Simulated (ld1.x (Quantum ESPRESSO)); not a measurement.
## Which change was made? (Lr, ultrasoft)

```json
{
 "Element": "Lr",
 "Generator": "ld1.x (Quantum ESPRESSO) 7.5",
 "Type": "ultrasoft",
 "Functional": "PBE",
 "Relativity": "scalar-relativistic",
 "Frozen core": "[Rn]",
 "Valence charge": "17",
 "Reference configuration": "5f14 6d0 7s2 7p0 (charge +1)",
 "Partial waves": "7s (bound): rcut 2.90, rcutus 3.20 bohr; 7s channel at -0.45 Ry: rcut 2.90, rcutus 3.20 bohr; 7p (bound, empty): rcut 2.55, rcutus 3.35 bohr; 7p channel at 4.45 Ry: rcut 2.55, rcutus 3.35 bohr; 6d (bound, empty): rcut 2.85, rcutus 3.00 bohr; 6d channel at 1.65 Ry: rcut 2.85, rcutus 3.00 bohr; 5f (bound): rcut 1.25, rcutus 1.55 bohr; 5f channel at -1.1 Ry: rcut 1.25, rcutus 1.55 bohr",
 "Local potential": "all-electron potential smoothed inside 2.20 bohr (lloc = -2)",
 "Core correction": "none",
 "Augmentation charge": "PSQ, inside the norm-conserving radii"
}
```

Cutoffs, loose and tight: the cutoffs (Ry, on a coarse ladder) from which the occupation-weighted sum of valence levels, in a spherical-Bessel basis at the reference potential, stays within 10 and 1 mRy of its value at 400 Ry. They do not see the model core or the augmentation charge, which bear on the density cutoff. Test errors are all-electron minus pseudo excitation energies from the reference, over the configurations 5f14 6d0 7s2 7p1; 5f14 6d0 7s1 7p0; 5f14 6d0 7s0 7p0; 5f14 6d0.5 7s1.5 7p1; 5f13 6d1 7s2 7p0; 5f13 6d1 7s2 7p1; 5f13 6d0 7s2 7p1; variants that change the core or the reference have their own tests.

The base gives: outcome: generated; cutoff, loose: 80 Ry; cutoff, tight: 140 Ry; bound ghosts: none; largest test error (meV): -321.

Question: After one change the result is: outcome: generated; cutoff, loose: 80 Ry; cutoff, tight: 140 Ry; bound ghosts: none; largest test error (meV): -452. Which change was it?
A. core correction a·sin(br)/r model core inside 1.12 bohr
B. waves 7s (bound): rcut 2.90, rcutus 3.52 bohr; 7s channel at -0.45 Ry: rcut 2.90, rcutus 3.52 bohr
C. type TM; waves now 7s (bound): rc 3.20 bohr; 6d (bound): rc 3.00 bohr; 5f (bound): rc 1.55 bohr; 7p (bound): rc 3.35 bohr; local potential the p channel

Answer: A. The others give: waves 7s (bound): rcut 2.90, rcutus 3.52 bohr; 7s channel at -0.45 Ry: rcut 2.90, rcutus 3.52 bohr → outcome: generated; cutoff, loose: 80 Ry; cutoff, tight: 140 Ry; bound ghosts: none; largest test error (meV): +327 | type TM; waves now 7s (bound): rc 3.20 bohr; 6d (bound): rc 3.00 bohr; 5f (bound): rc 1.55 bohr; 7p (bound): rc 3.35 bohr; local potential the p channel → outcome: generated; cutoff, loose: 160 Ry; cutoff, tight: 230 Ry; bound ghosts: none; largest test error (meV): -1200.

Run times: 4 timed runs behind this needed 2.4 to 4.2 s of wall time each, on one thread (processor not recorded).
